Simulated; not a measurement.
Results of a calculation; reference values are marked as such.
Species: Bk39+. Configuration: [Kr] 4d10 4f12.

Level of theory: scalar-relativistic Kohn-Sham, LB94 model potential, spin-polarised, spherical densities, finite nucleus; open shells are filled with parallel spins first (spin-orbit coupling, left out, can overturn this in heavy ions); Fermi nuclear charge, rms radius 5.82 fm (estimated from 0.836 A^(1/3) + 0.57 fm) (a radial shooting solver on a logarithmic mesh with Libxc functionals).

Energy parts (Ry):
part                    energy
kinetic             75542.7842
electron-nucleus  -153781.4700
Hartree             16689.6575
(The LB94 potential has no energy functional, so no total or exchange-correlation energy is given.)

Orbitals (lengths in bohr, moments of r in powers of bohr; r(90%) holds 90 % of the orbital's charge):
orbital	occ.	eigenvalue (Ry)	<1/r>	r(90%)	<r^2>
1s down	1	-9841.157	135.4	0.0234	0.0002240
1s up	1	-9841.157	135.4	0.0234	0.0002240
2s down	1	-1964.335	31.98	0.0826	0.003319
2s up	1	-1964.328	31.98	0.0826	0.003319
2p down	3	-1620.329	25.91	0.0817	0.003055
2p up	3	-1620.323	25.91	0.0817	0.003055
3s up	1	-580.0304	11.75	0.200	0.02119
3s down	1	-579.9976	11.75	0.200	0.02119
3p up	3	-485.5685	10.07	0.211	0.02316
3p down	3	-485.5198	10.07	0.211	0.02315
3d up	5	-410.3832	9.285	0.199	0.01932
3d down	5	-410.3528	9.287	0.199	0.01931
4s up	1	-222.5831	5.226	0.412	0.09426
4s down	1	-222.3100	5.224	0.413	0.09431
4p up	3	-191.1484	4.560	0.448	0.1099
4p down	3	-190.8940	4.558	0.448	0.1100
4d up	5	-162.1746	4.160	0.467	0.1159
4d down	5	-161.9257	4.158	0.467	0.1160
4f up	7	-133.0662	3.871	0.457	0.1045
4f down	5	-132.8202	3.870	0.458	0.1046
5s up	0	-115.1921	2.729	0.743	0.3186
5s down	0	-115.0694	2.727	0.744	0.3190
5p up	0	-102.7181	2.458	0.803	0.3703
5p down	0	-102.6075	2.456	0.803	0.3708

The highest occupied level is 4f down at -1807.1 eV. The density falls to 0.001 e/bohr^3 at r = 0.99 bohr. For comparison, the ionisation energy in NIST's Atomic Spectra Database is 1720 eV (theoretical). In exact Kohn-Sham theory the highest level is minus the ionisation energy, but local and semilocal functionals leave it too shallow, through self-interaction and a potential that decays too fast; potentials with the right tail come closer. Summed over all electrons, <r^2> = 3.662 bohr^2, which gives a Langevin (diamagnetic) susceptibility term of -2.9 x 10^-6 cm^3/mol.

Time and hardware: the run behind this took 0.29 s of wall time on one thread (processor not recorded).
